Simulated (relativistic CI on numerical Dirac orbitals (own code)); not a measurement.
## Crystal-field levels of Hs⁴⁺, 6d4

Calculated by Dirac-Coulomb-Breit CI, separate exchange-only KLI orbitals for each configuration, QED by a radiative potential, valence Slater integrals scaled by 0.9, one configuration in a parametric crystal field (own radial code). With so little scaling, terms lie 10 to 35 % too far apart, which can change the order of excited levels.

Field parameters in Wybourne normalisation: D3d B²₀ = −7Dσ, B⁴₀ = −14Dq − 21Dτ, B⁴₃ = −14√(10/7) Dq; Td as Oh with Dq negative (B⁴₀ = 21Dq, B⁴₄ = √(5/14) B⁴₀). The field is a parameter set, without covalency.

S and J are read from ⟨S²⟩ = S(S + 1) and ⟨J²⟩ = J(J + 1) of each level; they are not fictitious spins.

D3d, 10Dq = 19950, Dσ = 730, Dτ = 10 cm⁻¹, the lowest 10 levels:

| E (cm⁻¹) | Degeneracy | Irrep | S | J |
| --- | --- | --- | --- | --- |
| 0.0 | 1 | A1 | 1.22 | 2.37 |
| 9902 | 2 | E | 1.39 | 2.99 |
| 10492 | 1 | A2 | 1.47 | 2.77 |
| 14728 | 2 | E | 1.16 | 3.40 |
| 15305 | 2 | E | 1.15 | 3.53 |
| 15610 | 1 | A1 | 1.05 | 3.84 |
| 21451 | 1 | A1 | 1.67 | 2.92 |
| 21720 | 2 | E | 1.69 | 2.93 |
| 22023 | 1 | A2 | 1.84 | 3.04 |
| 22079 | 2 | E | 1.49 | 3.50 |

D3d, 10Dq = 30400, Dσ = 490, Dτ = -430 cm⁻¹, the lowest 10 levels:

| E (cm⁻¹) | Degeneracy | Irrep | S | J |
| --- | --- | --- | --- | --- |
| 0.0 | 1 | A1 | 1.10 | 2.99 |
| 9554 | 1 | A2 | 1.22 | 3.42 |
| 9835 | 2 | E | 1.22 | 3.46 |
| 13668 | 2 | E | 0.95 | 3.78 |
| 14520 | 1 | A1 | 0.80 | 4.06 |
| 14609 | 2 | E | 0.95 | 3.59 |
| 24801 | 1 | A1 | 1.31 | 3.66 |
| 25202 | 2 | E | 1.20 | 4.00 |
| 26322 | 2 | E | 1.38 | 3.56 |
| 27245 | 1 | A2 | 1.83 | 2.96 |

Td, 10Dq = -9450 cm⁻¹, the lowest 16 levels:

| E (cm⁻¹) | Degeneracy | Irrep | S | J |
| --- | --- | --- | --- | --- |
| 0.0 | 1 | A1 | 1.36 | 1.31 |
| 10742 | 3 | T1 | 1.73 | 1.56 |
| 16012 | 3 | T2 | 1.75 | 2.32 |
| 18314 | 1 | A1 | 1.10 | 3.70 |
| 18789 | 2 | E | 1.79 | 2.75 |
| 19117 | 3 | T1 | 1.43 | 3.62 |
| 19973 | 3 | T2 | 1.45 | 3.68 |
| 20478 | 2 | E | 1.07 | 3.57 |
| 22245 | 1 | A2 | 1.20 | 3.09 |
| 22479 | 3 | T1 | 1.35 | 3.66 |
| 24912 | 3 | T2 | 1.39 | 3.34 |
| 28721 | 1 | A1 | 1.57 | 3.08 |
| 29809 | 3 | T2 | 1.38 | 3.48 |
| 30227 | 3 | T1 | 1.39 | 3.66 |
| 31673 | 2 | E | 1.54 | 3.67 |
| 32426 | 1 | A2 | 1.62 | 3.14 |

D3d, 10Dq = 25000, Dσ = 820, Dτ = -200 cm⁻¹, the lowest 16 levels:

```
E (cm⁻¹)  Degeneracy  Irrep     S     J
     0.0           1     A1  1.16  2.71
    9754           2      E  1.29  3.27
   10222           1     A2  1.34  3.13
   14088           2      E  1.00  3.68
   14875           2      E  1.06  3.51
   15067           1     A1  0.91  3.96
   23187           1     A1  1.67  3.02
   23689           2      E  1.52  3.56
   23938           2      E  1.65  3.11
   24190           1     A2  1.83  3.02
   25735           2      E  1.58  3.09
   25758           1     A2  1.63  3.07
   26168           1     A1  1.64  3.14
   28145           1     A1  0.93  4.18
   28438           2      E  0.98  4.09
   29434           2      E  0.97  4.17
```

D3d, 10Dq = 43850, Dσ = -10, Dτ = -500 cm⁻¹, the lowest 16 levels:

```tsv
E (cm⁻¹)	Degeneracy	Irrep	S	J
0.0	1	A1	1.00	3.49
8281	1	A2	1.08	3.78
9221	2	E	1.08	3.77
12762	2	E	0.90	3.86
13400	1	A1	0.71	4.11
13985	2	E	0.84	3.74
24258	1	A1	0.72	4.17
25256	2	E	0.62	4.33
27482	2	E	0.47	4.32
37775	1	A2	1.87	2.91
37837	1	A1	1.86	2.89
38083	2	E	1.85	2.91
38140	2	E	1.81	2.87
38255	1	A2	1.86	2.92
38386	1	A1	1.61	2.93
38485	2	E	1.82	2.99
```

Levels of this model without a field, named by their leading LS term: 3P_0 0, 5D_1 9782, 5D_2 16230, 5D_3 19915, 3F_4 19927, 5D_0 28376, 3H_4 29961, 3G_3 32837 cm⁻¹.
